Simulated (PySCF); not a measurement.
Isomers of C4H8FNSi2, mass 145.018 u with the commonest isotopes. Method used: CAM-B3LYP/def2-SVPD in PySCF (dipole) on a GFN2-xTB geometry, gas phase. One conformer each, none proved a minimum here; rigid rotors.

Question: Order these by rotational constant B, smallest first.
A. `[CH:1]#[C:2][C@@H:3]1[SiH2:4][NH:5][SiH2:6][C@@H:7]1[F:8]` with C2–C3–Si4–N5 -160°, C3–Si4–N5–Si6 18°, Si4–N5–Si6–C7 2°, N5–Si6–C7–F8 90°
B. `[CH:1]#[C:2]/[CH:3]=[CH:4]/[N:5]([SiH3:6])[SiH2:7][F:8]` with C3–C4–N5–Si6 0°, C4–N5–Si7–F8 177°
C. `[CH:1]#[C:2][Si@@:3]([F:4])([CH2:5][SiH3:6])[N:7]=[CH2:8]` with C2–Si3–C5–Si6 -63°, C2–Si3–N7–C8 117°
D. `[N:1]#[C:2]/[C:3](=[CH:4]\[F:5])[CH:6]([SiH3:7])[SiH3:8]` with C2–C3–C6–Si7 63°

Answer: B (685.4 MHz), D (919.4 MHz), C (977.1 MHz), A (1204 MHz).

Question: Order these by out-of-plane moment Σ m c² = (Ia + Ib − Ic)/2, largest first.
A. `[CH:1]#[C:2]/[CH:3]=[CH:4]/[N:5]([SiH3:6])[SiH2:7][F:8]` with C3–C4–N5–Si6 0°, C4–N5–Si7–F8 177°
B. `[N:1]#[C:2]/[C:3](=[CH:4]\[F:5])[CH:6]([SiH3:7])[SiH3:8]` with C2–C3–C6–Si7 63°
C. `[CH:1]#[C:2][Si@@:3]([F:4])([CH2:5][SiH3:6])[N:7]=[CH2:8]` with C2–Si3–C5–Si6 -63°, C2–Si3–N7–C8 117°
D. `[CH:1]#[C:2][C@@H:3]1[SiH2:4][NH:5][SiH2:6][C@@H:7]1[F:8]` with C2–C3–Si4–N5 -160°, C3–Si4–N5–Si6 18°, Si4–N5–Si6–C7 2°, N5–Si6–C7–F8 90°

Answer: B (132.99 u·Å²), C (75.48 u·Å²), D (42.44 u·Å²), A (6.11 u·Å²).

Question: Order these by radius of gyration √(Σ m r²/M), smallest first.
A. `[CH:1]#[C:2][C@@H:3]1[SiH2:4][NH:5][SiH2:6][C@@H:7]1[F:8]` with C2–C3–Si4–N5 -160°, C3–Si4–N5–Si6 18°, Si4–N5–Si6–C7 2°, N5–Si6–C7–F8 90°
B. `[N:1]#[C:2]/[C:3](=[CH:4]\[F:5])[CH:6]([SiH3:7])[SiH3:8]` with C2–C3–C6–Si7 63°
C. `[CH:1]#[C:2]/[CH:3]=[CH:4]/[N:5]([SiH3:6])[SiH2:7][F:8]` with C3–C4–N5–Si6 0°, C4–N5–Si7–F8 177°

Answer: A (2.030 Å), B (2.227 Å), C (2.502 Å).

| SMILES | point group | Ia (u·Å²) | Ib (u·Å²) | Ic (u·Å²) | κ | μa (D) | μb (D) | μc (D) |
| --- | --- | --- | --- | --- | --- | --- | --- | --- |
| C#C/C=C/N([SiH3])[SiH2]F | near Cs | 176.68 | 737.36 | 901.82 | -0.89 | 0.35 | 0.37 | 0.07 |
| N#C/C(=C\F)C([SiH3])[SiH3] | Cs | 302.42 | 549.67 | 586.11 | -0.86 | 2.08 | 0.01 | 4.13 |
| C#C[Si@@](F)(C[SiH3])N=C | C1 | 287.08 | 517.20 | 653.32 | -0.59 | 0.96 | 0.45 | 0.92 |
| C#C[C@@H]1[SiH2]N[SiH2][C@@H]1F | C1 | 220.41 | 419.80 | 555.34 | -0.58 | 1.63 | 1.07 | 1.24 |

Timing: 4 timed runs behind this (TDDFT CAM-B3LYP/def2-SVPD; inputs of 16 atoms) took 67 s to 3.1 min of wall time each, on one thread of various AMD EPYC and Arm Neoverse processors. The hosts were shared with other jobs, which can slow a run.
